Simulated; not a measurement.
Calculated with an electronic-structure code (gas phase, PBE0-D4/def2-TZVP geometries, no zero-point term in ΔE). CCSD(T)/CBS is the MP2 limit (def2-TZVPP, def2-QZVPP) plus CCSD(T) − MP2 in def2-TZVPP, frozen cores. This one scheme is used for every species. Functionals use def2-TZVPP. B3LYP here is the variant with VWN-RPA as its local correlation; programs differ in this. def2 core potentials past Kr. For Sn outer-core shells are correlated without core-valence functions, which leaves a few kJ/mol of doubt a bond. Each species was taken in one conformer, which may not be the lowest.

Consider the ligand exchange at the Sn–C bond: `C#C[CH](C)[SnH3]` + `N=C=O` → `O=C=[N][SnH3]` + `C#CCC`.

`C#C[CH](C)[SnH3]`:

```xyz
13

C    -0.478    2.500   -0.485
C    -0.212    1.437    0.012
C     0.098    0.142    0.564
C    -1.143   -0.660    0.953
Sn    1.300   -0.926   -0.906
H    -0.711    3.445   -0.915
H     0.750    0.268    1.435
H    -1.731   -0.122    1.702
H    -0.866   -1.630    1.372
H    -1.789   -0.832    0.089
H     1.738   -2.445   -0.249
H     0.346   -1.153   -2.301
H     2.699   -0.024   -1.272
```

`N=C=O`:

Cartesian coordinates in Å:
```
N 0.636 -0.308 -0.294
C -0.224 0.183 0.397
O -0.958 0.649 1.167
H 0.546 -0.524 -1.270
```

`O=C=[N][SnH3]`:

Cartesian coordinates in Å:
```
O -1.267 0.160 2.762
C -0.821 -0.185 1.738
N -0.378 -0.607 0.707
Sn 0.471 0.053 -1.006
H 1.786 -0.989 -1.264
H -0.733 -0.100 -2.195
H 0.941 1.667 -0.743
```

`C#CCC`:

Cartesian coordinates in Å:
```
C -0.474 1.898 -1.189
C -0.410 1.035 -0.356
C -0.316 -0.024 0.635
C 0.579 -1.177 0.187
H -0.534 2.666 -1.922
H 0.061 0.401 1.571
H -1.323 -0.396 0.851
H 0.622 -1.947 0.960
H 0.200 -1.629 -0.730
H 1.595 -0.826 -0.006
```

```json
{"level": "PBE-D4", "ΔE (kJ/mol)": "-54.1", "difference from CCSD(T)/CBS": "11.1"}
{"level": "PBE0-D4", "ΔE (kJ/mol)": "-61.7", "difference from CCSD(T)/CBS": "3.5"}
{"level": "B3LYP-D4", "ΔE (kJ/mol)": "-65.6", "difference from CCSD(T)/CBS": "-0.4"}
{"level": "ωB97M-V", "ΔE (kJ/mol)": "-67.4", "difference from CCSD(T)/CBS": "-2.2"}
{"level": "B2PLYP", "ΔE (kJ/mol)": "-72.1", "difference from CCSD(T)/CBS": "-6.9"}
{"level": "PBE", "ΔE (kJ/mol)": "-59.2", "difference from CCSD(T)/CBS": "6.0"}
{"level": "r2SCAN", "ΔE (kJ/mol)": "-64.6", "difference from CCSD(T)/CBS": "0.6"}
{"level": "PBE0", "ΔE (kJ/mol)": "-66.3", "difference from CCSD(T)/CBS": "-1.1"}
{"level": "B3LYP", "ΔE (kJ/mol)": "-73.8", "difference from CCSD(T)/CBS": "-8.6"}
{"level": "SCS-MP2/def2-TZVPP", "ΔE (kJ/mol)": "-71.0", "difference from CCSD(T)/CBS": "-5.8"}
{"level": "CCSD/def2-TZVPP", "ΔE (kJ/mol)": "-71.3", "difference from CCSD(T)/CBS": "-6.1"}
{"level": "CCSD(T)/def2-TZVPP", "ΔE (kJ/mol)": "-66.4", "difference from CCSD(T)/CBS": "-1.2"}
{"level": "HF/def2-QZVPP", "ΔE (kJ/mol)": "-102.1", "difference from CCSD(T)/CBS": "-36.9"}
{"level": "MP2/def2-QZVPP", "ΔE (kJ/mol)": "-62.6", "difference from CCSD(T)/CBS": "2.6"}
{"level": "HF/CBS(def2)", "ΔE (kJ/mol)": "-102.3", "difference from CCSD(T)/CBS": "-37.1"}
{"level": "CCSD/CBS(def2)", "ΔE (kJ/mol)": "-70.0", "difference from CCSD(T)/CBS": "-4.8"}
{"level": "CCSD(T)/CBS", "ΔE (kJ/mol)": "-65.2", "difference from CCSD(T)/CBS": "0"}
```

Largest T1 diagnostic among the species: 0.018.

The D4 term adds +8.2 kJ/mol with B3LYP and +4.6 kJ/mol with PBE0; it sums over pairs of atoms, weighted by their polarisabilities, and B3LYP, whose exchange is more repulsive, gets the larger term. From PBE to PBE0 (25 % exact exchange), in def2-TZVPP and without D4, ΔE moves by −7.1 kJ/mol. In def2-TZVPP, CCSD(T) changes the Hartree–Fock value by +34.8 kJ/mol (the triples alone add +4.8 kJ/mol) and MP2 changes it by +38.3 kJ/mol.

CCSD(T)/CBS has its own doubt, a few kJ/mol and more with outer-core shells, so smaller differences from it don't rank the levels.

Wall-clock times of runs on species here (4 to 13 atoms): PBE-D4/def2-TZVPP single point (4 runs), 1.2 to 2.2 s each on 2 to 4 threads, plus one NVIDIA H100 GPU for one of the runs; B3LYP-D4/def2-TZVPP single point (4 runs), 1.5 to 2.5 s each on 2 to 4 threads, plus one NVIDIA H100 GPU for one of the runs; wB97M-V/def2-TZVPP single point (4 runs), 4.3 to 7 s each on 2 to 4 threads, plus one NVIDIA H100 GPU for one of the runs; MP2/def2-QZVPP single point (3 runs), 5.5 to 11 s each on 2 to 4 threads, plus one NVIDIA H100 GPU for one of the runs; CCSD(T)/def2-TZVPP single point (4 runs), 3.2 to 46 s each on 2 to 4 threads, plus one NVIDIA H100 GPU for one of the runs; PBE0-D4/def2-TZVP vibrational analysis (3 runs), 16 to 62 s each on 2 to 4 threads. They ran on various AMD EPYC and Arm Neoverse processors (where recorded). Some hosts and some GPUs were shared, so the times are rough. The program was a development build.
